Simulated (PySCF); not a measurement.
Members of one series of related molecules.

All values: PBE0/pcSseg-1 (PySCF) at GFN2-xTB geometries, gas phase, one conformer each.

Task: Rank by LUMO energy, lowest first.
A. `CSC1=CC=CP=C1C#N`
B. `CSc1cccpc1Cl`
C. `CSc1ccc(C)pc1`
D. `CSc1ccc(C(F)(F)F)pc1`

Result: A (-2.41 eV), D (-2.09 eV), B (-1.80 eV), C (-1.44 eV).

Task: Rank by the highest IAO charge on any atom, highest value first.
A. `CSc1cccpc1C#N`
B. `FC(F)(c1ccc(SC)cp1)F`
C. `CSc1cccpc1Cl`
D. `CSc1cccpc1`
E. `CSc1cccpc1C=O`
F. `CSC1=CP=C(C)C=C1`

Result: B (+0.803 e), E (+0.466 e), A (+0.449 e), C (+0.403 e), D (+0.387 e), F (+0.355 e).

Task: Rank by HOMO–LUMO gap, highest first.
A. `CSc1ccc(C)pc1`
B. `CSc1ccc(C=O)pc1`
C. `S(c1c(C#N)pccc1)C`

Result: A (4.73 eV), C (4.45 eV), B (4.33 eV).

All values together:

```tsv
SMILES	change	formula	μ (D)	HOMO (eV)	LUMO (eV)	lowest IAO charge (e)	highest IAO charge (e)	lowest Hirshfeld charge (e)	highest Hirshfeld charge (e)
CSc1cccpc1	parent	C6H7PS	1.00	-6.36	-1.55	-0.508 (C)	+0.387 (P)	-0.126 (C)	+0.090 (P)
CSc1cccpc1Cl	H replaced by Cl	C6H6ClPS	3.85	-6.56	-1.80	-0.516 (C)	+0.403 (P)	-0.115 (C)	+0.094 (P)
CSc1cccpc1C=O	H replaced by CHO	C7H7OPS	5.87	-6.76	-2.51	-0.507 (C)	+0.466 (P)	-0.225 (O)	+0.145 (P)
CSc1ccc(C(F)(F)F)pc1	H replaced by CF3	C7H6F3PS	4.27	-6.79	-2.09	-0.509 (C)	+0.803 (C)	-0.122 (C)	+0.247 (C)
CSc1ccc(C=O)pc1	H replaced by CHO	C7H7OPS	5.83	-6.74	-2.42	-0.511 (C)	+0.463 (P)	-0.232 (O)	+0.147 (P)
CSc1cccpc1C#N	H replaced by CN	C7H6NPS	6.57	-6.86	-2.41	-0.511 (C)	+0.449 (P)	-0.212 (N)	+0.146 (P)
CSc1ccc(C)pc1	H replaced by CH3	C7H9PS	0.46	-6.17	-1.44	-0.508 (C)	+0.355 (P)	-0.127 (C)	+0.079 (P)
```

Conformers: `[CH3:1][S:2][c:3]1[cH:4][cH:5][cH:6][p:7][cH:8]1` with C1–S2–C3–C4 -176°; `[CH3:1][S:2][c:3]1[cH:4][cH:5][cH:6][p:7][c:8]1[Cl:9]` with C1–S2–C3–C4 -2°; `[CH3:1][S:2][c:3]1[cH:4][cH:5][cH:6][p:7][c:8]1[CH:9]=[O:10]` with C1–S2–C3–C4 -2°, P7–C8–C9–O10 0°; `[CH3:1][S:2][c:3]1[cH:4][cH:5][c:6]([C:7]([F:8])([F:9])[F:10])[p:11][cH:12]1` with C1–S2–C3–C4 180°; `[CH3:1][S:2][c:3]1[cH:4][cH:5][c:6]([CH:7]=[O:8])[p:9][cH:10]1` with C1–S2–C3–C4 -1°, C5–C6–C7–O8 180°; `[CH3:1][S:2][c:3]1[cH:4][cH:5][cH:6][p:7][c:8]1[C:9]#[N:10]` with C1–S2–C3–C4 -2°; `[CH3:1][S:2][c:3]1[cH:4][cH:5][c:6]([CH3:7])[p:8][cH:9]1` with C1–S2–C3–C4 180°.

Task: Give the shifts from the parent, `CSc1cccpc1`.

Result: 
| SMILES | change in μ (D) | change in HOMO (eV) | change in LUMO (eV) |
| --- | --- | --- | --- |
| CSc1cccpc1Cl | +2.85 | -0.20 | -0.25 |
| CSc1cccpc1C=O | +4.87 | -0.40 | -0.96 |
| CSc1ccc(C(F)(F)F)pc1 | +3.27 | -0.43 | -0.54 |
| CSc1ccc(C=O)pc1 | +4.83 | -0.38 | -0.87 |
| CSc1cccpc1C#N | +5.57 | -0.50 | -0.86 |
| CSc1ccc(C)pc1 | -0.54 | +0.19 | +0.11 |

Timing: 7 timed runs behind this (PBE0/pcSseg-1 NMR shielding; inputs of 15 to 18 atoms) took 46 s to 1.8 min of wall time each (median 53 s), on one thread of Arm Neoverse V1 or Arm Neoverse V2 (where recorded). Some hosts were shared, so the times are rough.
